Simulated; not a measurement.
A set of 12 reactions (redistribution), with CCSD(T)/CBS values in kJ/mol:

```
                                                                                        reaction      ΔE
                       `F[SiH]([GaH2])[SeH]` + `O[SiH2]PO` → `O[SiH](F)[SeH]` + `OP[SiH2][GaH2]`   -67.6
             `[BH2][Al]([CH3])[SiH2]F` + `CO[SiH3]` → `[BH2][Al]([CH3])[CH3]` + `F[SiH2]O[SiH3]`  -233.1
               `[AlH2][CH2][SiH2][GeH3]` + `C[SiH](N)Cl` → `C[SiH](N)[AlH2]` + `ClC[SiH2][GeH3]`   229.0
                       `CS[SiH2]N` + `S[SiH2][SiH2][GeH3]` → `CS[SiH2][SiH2]S` + `N[SiH2][GeH3]`    20.6
                                      `O[SiH2][O][ZnH]` + `COBCS` → `CO[BH][ZnH]` + `O[SiH2]OCS`   200.2
                       `C[Se][Se]C` + `F[Si](F)(F)B(Cl)Cl` → `C[Se][Si](F)(F)F` + `C[Se]B(Cl)Cl`  -132.8
`C[S][Hf]([OH])([S]C)[S]C` + `C[SiH2]N[SiH2]Cl` → `C[S][Hf]([Cl])([S]C)[S]C` + `C[SiH2]N[SiH2]O`   -32.1
                 `BN(C=C)[SiH2]C` + `[SiH3][AlH][SnH3]` → `C[SiH2][AlH][SnH3]` + `BN([SiH3])C=C`    10.3
                                   `[SiH3][SiH2]B[SeH]` + `CCBS` → `[SiH3][SiH2]BS` + `CCB[SeH]`     2.4
                         `C[Se][Se]C` + `[SiH3][SiH]1C=CS1` → `C[Se][Se][SiH3]` + `C[SiH]1C=CS1`  -105.3
                                     `F[SiH2]C[SiH](F)F` + `BCBF` → `BCB[SiH2]F` + `FC[SiH](F)F`   310.2
                     `C[Se][SiH2]F` + `O[SiH2]C[SiH](O)O` → `O[SiH](O)C[SiH2]F` + `C[Se][SiH2]O`    -9.1
```

Computed with an electronic-structure code on PBE0-D4/def2-TZVP structures; ΔE is electronic, products minus reactants. CCSD(T)/CBS adds triple-zeta CCSD(T) − MP2 to the extrapolated MP2 energy (def2 sets, frozen cores). This one scheme is used for every species. DFT in def2-TZVPP. B3LYP here is the variant with VWN-RPA as its local correlation; programs differ in this. def2 core potentials past Kr. For Ga, Ge, Hf, Se, Sn outer-core shells are correlated without core-valence functions, which leaves a few kJ/mol of doubt a bond. Scalar relativity is left out up to krypton. Each species was taken in one conformer, which may not be the lowest. Close contacts that the SMILES don't draw, and that count in the energies: Ga···O 2.19 Å in `OP[SiH2][GaH2]`; H···Hf 2.72 Å in `C[S][Hf]([Cl])([S]C)[S]C`.

Give the mean, mean absolute and largest difference (level minus CCSD(T)/CBS, kJ/mol) for: PBE-D4, r2SCAN-D4, PBE0-D4, B3LYP-D4, ωB97M-V, B2PLYP, PBE, HF/def2-TZVPP, MP2/def2-TZVPP, CCSD(T)/def2-TZVPP, HF/def2-QZVPP, MP2/def2-QZVPP, SCS-MP2/def2-QZVPP, CCSD/CBS(def2). (Best estimate.)

The calculation gave: 
| level | mean | mean absolute | largest |
| --- | --- | --- | --- |
| PBE-D4 | 1.2 | 11.8 | 34.4 |
| r2SCAN-D4 | 1.0 | 2.8 | 7.8 |
| PBE0-D4 | 0.7 | 6.5 | 22.7 |
| B3LYP-D4 | 0.7 | 6.9 | 16.3 |
| ωB97M-V | -0.2 | 2.9 | -11.7 |
| B2PLYP | 0.8 | 2.8 | 8.7 |
| PBE | 1.7 | 12.6 | 34.8 |
| HF/def2-TZVPP | 1.1 | 6.1 | -14.2 |
| MP2/def2-TZVPP | -0.6 | 6.1 | 15.2 |
| CCSD(T)/def2-TZVPP | -0.3 | 2.3 | -5.3 |
| HF/def2-QZVPP | 1.6 | 6.8 | -13.3 |
| MP2/def2-QZVPP | -0.3 | 6.7 | 15.5 |
| SCS-MP2/def2-QZVPP | 0.1 | 3.1 | -9.3 |
| CCSD/CBS(def2) | 0.3 | 1.4 | 3.2 |

The largest T1 diagnostic in the set is 0.016, for `CO[BH][ZnH]` (customary mark 0.02).

CCSD(T)/CBS is a level of theory with its own doubt, and the functionals carry their triple-zeta basis error, so these figures describe this set and don't rank the functionals.

Wall-clock times of runs on species here (7 to 18 atoms): PBE-D4/def2-TZVPP single point (47 runs), 1.1 to 14 s each on 2 to 4 threads, plus one NVIDIA H100 GPU for 5 of the runs; B3LYP-D4/def2-TZVPP single point (47 runs), 2 to 19 s each on 2 to 4 threads, plus one NVIDIA H100 GPU for 5 of the runs; B97M-V/def2-TZVPP single point (34 runs), 3 to 15 s each on 2 to 4 threads, plus one NVIDIA H100 GPU for 3 of the runs; CCSD(T)/def2-QZVPP single point, 19 s on one NVIDIA H100 GPU, with 2 threads; PBE0-D4/def2-TZVP relaxation (47 runs), 14 s to 2.5 min each on 2 to 4 threads, plus one NVIDIA H100 GPU for 7 of the runs; PBE0-D4/def2-TZVP vibrational analysis (32 runs), 37 s to 5.8 min each on 2 to 4 threads, plus one NVIDIA H100 GPU for 3 of the runs. They ran on various AMD EPYC, Arm Neoverse and Intel Xeon processors (where recorded). Some hosts and some GPUs were shared, so the times are rough. The program was a development build.
